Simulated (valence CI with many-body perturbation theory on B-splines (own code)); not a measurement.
## Fr XXV in brief

Computed by relativistic CI+MBPT: three valence electrons over a frozen Dirac-Fock core [Kr] 4d10 4f14, a basis of 11 s, 11 p, 9 d, 7 f, 5 g, 2 h, 1 i functions for each j, with the one-electron correlation potential Σ1, the two-electron term Σ2, the three-electron term Σ3, Breit, model QED; selected CI, second order for the rest (own B-spline code, finite nucleus).

No measured spectrum was set against this ion. As an estimate, levels hold to about 250 cm⁻¹ or 0.2 % of their energy and the worst to 1 %, as in measured heavy ions of charge 2 to 7. The list stops below the first excitations out of the core.

Levels are named by their leading jj configuration (3d3/2^4 stands for four electrons in 3d with j = 3/2), which in mixed levels can hold well under half, so a name can repeat and another be missing.

Rates and lifetimes use the calculated energies. Strong lines usually hold to 10 to 20 %, long lifetimes can be off by a factor of two.

Question: What is the ground level?

Answer: (5s^2 5p1/2) J=1/2, composition 100 % 5s2 5p 2P°, g = 0.663.

Question: What is the ionisation energy?

Answer: 707.63 eV; NIST lists 720 ± 40 eV (theoretical).

Question: How well does LS coupling describe the low levels?

Answer: Among the lowest 6 levels the leading LS term, summed over configurations, holds 79 % on average. For single configurations the figures are 78 % in LS and 98 % in jj coupling. Terms mix most in the J = 5/2 level at 818330 cm⁻¹, where the leading one holds 58 %.

Question: Name the longest-lived excited levels whose lifetime is computed, and their main decay.

Answer: (5s^2 5p3/2) J=3/2 at 383850 cm⁻¹ lives 1.81 μs, mostly by M1 to (5s^2 5p1/2) J=1/2.

Question: Among levels below 874940 cm⁻¹, which E1 lines absorb most strongly from the ground level?

Answer: to (5s 5p1/2 5p3/2) J=3/2 at 11.53 nm, f = 0.636; to (5s 5p1/2^2) J=1/2 at 22.04 nm, f = 0.116; to (5s 5p1/2 5p3/2) J=3/2 at 12.79 nm, f = 0.00629.

Cost: the calculation behind this took 1.7 min of wall time on one thread of Arm Neoverse V1. The host was shared, so the time is rough.
